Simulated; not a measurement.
The numbers below are computed, except where a source is named.
All-electron atom: Db+ in [Rn] 5f14 6d2 7s2 (the NIST ground configuration). Level of theory: Dirac Kohn-Sham, PBE, spin-unpolarised, spherical densities, point nucleus; open shells are shared between the two j in proportion to 2j + 1; speed of light set to 13703.6 atomic units (100 times the physical value, a model run) (a radial shooting solver on a logarithmic mesh with Libxc functionals).

Unscreened Slater integrals over Kohn-Sham orbitals (cm^-1). Large and small components are both included.

F0(7s1/2,7s1/2): 56430
F0(7s1/2,6d5/2): 66131
G2(7s1/2,6d5/2): 15264
F0(7s1/2,6d3/2): 66131
G2(7s1/2,6d3/2): 15263
F0(7s1/2,6p3/2): 69604
G1(7s1/2,6p3/2): 4709.9
F0(6d5/2,6d5/2): 93328
F2(6d5/2,6d5/2): 49195
F4(6d5/2,6d5/2): 32635
F0(6d5/2,6d3/2): 93328
F2(6d5/2,6d3/2): 49195
G2(6d5/2,6d3/2): 49195
G4(6d5/2,6d3/2): 32635
F0(6d5/2,6p3/2): 107100
F2(6d5/2,6p3/2): 53268
G1(6d5/2,6p3/2): 62702
G3(6d5/2,6p3/2): 39093
F0(6d3/2,6d3/2): 93329
F2(6d3/2,6d3/2): 49195
F0(6d3/2,6p3/2): 107100
F2(6d3/2,6p3/2): 53268
G1(6d3/2,6p3/2): 62703
G3(6d3/2,6p3/2): 39093
F0(6p3/2,6p3/2): 130910
F2(6p3/2,6p3/2): 71926

Run time: the run behind this took 0.18 s of wall time on one thread (processor not recorded).
